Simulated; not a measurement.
Saddle point of C$_{2}$H$_{8}$OSi, singlet (C₂H₈OSi (CO[SiH2]C) → CH₄Si ([CH3][SiH]) + CH₄O ([CH3][OH]) (still joined by a long Si–O bond); bonds formed: O2–H4; bonds broken: Si1–H4; bonds weakened to dative contacts: Si1–O2), PBE0-D4/def2-TZVP structure:

```csv
atom,x (Å),y (Å),z (Å)
Si1,-0.9137,0.5251,0.3106
O2,0.2730,-0.9382,0.4474
C3,1.5328,-0.7030,1.0583
H4,-0.6863,-0.8216,1.2243
H5,0.0502,1.6716,0.4594
C6,-1.3874,0.5360,-1.5058
H7,2.1474,-0.0973,0.3868
H8,1.4170,-0.1642,2.0055
H9,2.0201,-1.6609,1.2472
H10,-2.0095,-0.3216,-1.7657
H11,-1.9520,1.4452,-1.7342
H12,-0.4916,0.5288,-2.1339
```

Energies are electronic, without zero-point energy. Barriers and step energies count from the start structure reached by relaxing down the imaginary mode; all methods use the PBE0-D4 structures, on which another method's saddle can fall below an end. Computed with an electronic-structure code (basis: def2-TZVPP, with def2-QZVPP for the basis limit); correlated methods freeze the cores. B3LYP uses VWN-RPA correlation. Extrapolation: Hartree–Fock as exp(−7.88 √X), correlation as X^−2.97.

| method | barrier (kJ/mol) | step energy (kJ/mol) |
| --- | --- | --- |
| SPW92 | 277.4 | 236.7 |
| PBE-D4 | 289.4 | 236.8 |
| BLYP-D4 | 302.7 | 239.9 |
| r2SCAN-D4 | ? | 262.0 |
| B97M-V | 326.1 | 253.3 |
| PBE0-D4 | 321.4 | 249.6 |
| B3LYP-D4 | 328.0 | 251.2 |
| r2SCAN0-D4 | 339.0 | 265.6 |
| BHLYP-D4 | 364.7 | 265.3 |
| CAM-B3LYP-D4 | 341.3 | 259.4 |
| wB97X-V | 343.2 | 260.8 |
| wB97M-V | ? | 246.8 |
| B2PLYP | ? | 259.3 |
| PBE-QIDH | 343.3 | 263.7 |
| RPA on PBE | 326.9 | 245.4 |
| HF | 418.6 | 281.3 |
| MP2 | 338.1 | 264.5 |
| CCSD | 351.7 | 255.8 |
| CCSD(T) | 336.4 | 252.0 |

(1) Fill in the withheld barriers. (An estimate is asked for; the value comes from the calculation.)

No T1 diagnostic of these runs exceeds 0.014. The restricted Hartree–Fock reference is unstable towards an unrestricted one at one or more of these structures.

Answers

(1) Computed: B2PLYP 334.8; wB97M-V 333.0; r2SCAN-D4 317.9 kJ/mol. Each is the energy of the saddle less that of the start structure, by the same method.

For comparison, the barrier by CCSD(T) at an estimated basis limit (MP2 extrapolated from triple and quadruple zeta, plus CCSD(T) − MP2 in triple zeta) is 337.1 kJ/mol.

Losses and insertions of silylenes and their heavier kin drive the gas-phase chemistry of silicon and germanium vapour deposition.

Labels in which every atom is bracketed show which atoms are joined, not bond orders.

For scale, one of the runs: CCSD(T)/def2-TZVPP, 247 basis functions, launched by `dft run in.yaml --threads 4 --pin off --events-out ev --progress --plain --max-ram 9574MiB`. Time: 110 s of wall clock on 4 CPU threads of an Arm Neoverse V1; the host was shared. Peak host memory: 5.1 GiB.
